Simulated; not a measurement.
The numbers below are computed, except where a source is named.
All-electron atom: Be2+ in 1s1.5 2s0.5 (fractional occupations, a model configuration). Level of theory: scalar-relativistic Kohn-Sham, r2SCAN, spin-polarised, spherical densities, finite nucleus; open shells are filled with parallel spins first; meta-GGA in the generalised Kohn-Sham scheme; Fermi nuclear charge, rms radius 2.519 fm (a radial shooting solver on a logarithmic mesh with Libxc functionals).

Radial electron density D(r) = 4 pi r^2 rho(r):

r (bohr),D(r) (e/bohr),spin D(r)
0.01537,0.07505,0.0278
0.01692,0.08981,0.0332
0.01863,0.1073,0.0397
0.02067,0.1300,0.0481
0.02275,0.1549,0.0573
0.02525,0.1870,0.0691
0.02779,0.2220,0.0821
0.03059,0.2630,0.0972
0.03394,0.3152,0.116
0.03736,0.3716,0.137
0.04113,0.4368,0.161
0.04563,0.5188,0.192
0.05023,0.6059,0.224
0.05529,0.7050,0.260
0.06135,0.8270,0.305
0.06753,0.9538,0.352
0.07494,1.107,0.408
0.08249,1.263,0.465
0.0908,1.432,0.527
0.1007,1.629,0.599
0.1109,1.821,0.669
0.1221,2.020,0.741
0.1355,2.236,0.819
0.1491,2.433,0.889
0.1641,2.618,0.954
0.1821,2.798,1.02
0.2005,2.935,1.06
0.2224,3.042,1.10
0.2448,3.094,1.11
0.2695,3.093,1.10
0.2991,3.028,1.07
0.3292,2.905,1.02
0.3624,2.726,0.942
0.4021,2.473,0.842
0.4426,2.199,0.737
0.4911,1.872,0.616
0.5406,1.562,0.506
0.595,1.262,0.404
0.6603,0.9666,0.310
0.7268,0.7351,0.244
0.8,0.5524,0.202
0.8877,0.4127,0.183
0.9771,0.3340,0.187
1.076,0.2950,0.207
1.193,0.2844,0.237
1.314,0.2907,0.266
1.458,0.3007,0.290
1.605,0.3027,0.298
1.766,0.2919,0.290
1.96,0.2641,0.264
2.157,0.2258,0.226
2.375,0.1804,0.180
2.635,0.1302,0.130
2.9,0.08866,0.0887
3.193,0.05536,0.0554
3.543,0.02989,0.0299
3.9,0.01522,0.0152
4.327,0.006470,0.00647
4.763,0.002592,0.00259
5.243,0.0009122,0.000912
5.818,0.0002509,0.000251

D(r) has 2 maxima, at r = 0.257, 1.55 bohr, and minima at 1.18 bohr, inside which lie 1.56 electrons.

Cost: the run behind this took 0.16 s of wall time on one thread (processor not recorded).
